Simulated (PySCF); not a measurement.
U⁷⁵⁺: ionisation energy

U⁷⁵⁺ [Ne] 3s2 3p5 [3p1/2^2 3p3/2^3, M_J = 3/2] → U⁷⁶⁺ [Ne] 3s2 3p4 [3p1/2^2 3p3/2^2, M_J = 2], as a difference of total energies. Calculation: PySCF 2.14, in an uncontracted even-tempered set (17 s from 29 bohr⁻², ratio 2.4; 15 p from 38 bohr⁻², ratio 2.4; 4 d from 130 bohr⁻², ratio 2.6; 4 f from 200 bohr⁻², ratio 2.6); the two-component X2C-1e Hamiltonian. Correlated levels: 1s2 frozen; the 50 highest virtual spinors dropped. "Screened" scales the spin-orbit matrix elements by Boettger's factors to mimic the two-electron term; Breit and QED terms are absent.

```
                    method  ionisation energy (eV)
           GHF (spin-free)                 10154.3
          GMP2 (spin-free)                 10155.7
 GHF (screened spin-orbit)                  9880.2
GMP2 (screened spin-orbit)                  9881.5
```

Breit and QED terms and the two-electron picture change are absent.

The spin-free rows relax to the high-spin LS determinant and lack the spin-orbit shift.

The labels give the starting determinants; with spin-orbit coupling the two ends relaxed to ⟨J²⟩ = 3.75, ⟨L²⟩ = 2.13, ⟨S²⟩ = 0.88 and ⟨J²⟩ = 6.00, ⟨L²⟩ = 3.40, ⟨S²⟩ = 1.45.

For comparison: 9870 ± 100 eV (theoretical estimate listed by NIST; NIST Atomic Spectra Database, ionization energies).
